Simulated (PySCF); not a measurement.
## A series of octahedral complexes of Ti(III)

All values are computed with PySCF: state-averaged CASSCF of the d shell with SC-NEVPT2, spin-free X2C, triple-zeta basis on the metal and double-zeta on the ligands, mean-field spin-orbit coupling; model geometries with bond lengths from ionic radii.

```csv
complex,point group,M–L / Å,L–M–L / ° (cis),solvent
[TiF6]3-,Oh,1.97,90,water
[Ti(CN)6]3-,Oh,2.07,90,water
[TiCl6]3-,Oh,2.38,90,water
[TiBr6]3-,Oh,2.53,90,water
```

For [Ti(CN)6]3- the d shell alone is too small an active space: its values show what this model gives and aren't sound predictions.

**Question.** Rank by 10Dq at CASSCF level, lowest first.
A. [TiBr6]3-
B. [Ti(CN)6]3-
C. [TiF6]3-
D. [TiCl6]3-

**Answer.** A (11790 cm⁻¹), D (13129 cm⁻¹), C (16484 cm⁻¹), B (30961 cm⁻¹).

**Question.** What are the ground states and moments?

**Answer.** 
```
    complex  shell  ground state (NEVPT2)  total orbital splitting (CASSCF fit) / cm⁻¹  μeff(300 K) / μB
   [TiF6]3-     d1                   2T2g                                        16484              1.89
[Ti(CN)6]3-     d1                   2T2g                                        30961              1.96
  [TiCl6]3-     d1                   2T2g                                        13129              1.90
  [TiBr6]3-     d1                   2T2g                                        11790              1.84
```

The octahedral shape is imposed. Real complexes may take another, with another ground state.

Run times: 4 timed runs behind this (inputs of 7 to 13 atoms) took 7.2 s to 1.7 min of wall time each, on one thread of Arm Neoverse V1 or Intel Xeon Platinum 8488C. The hosts were shared with other jobs, which can slow a run.
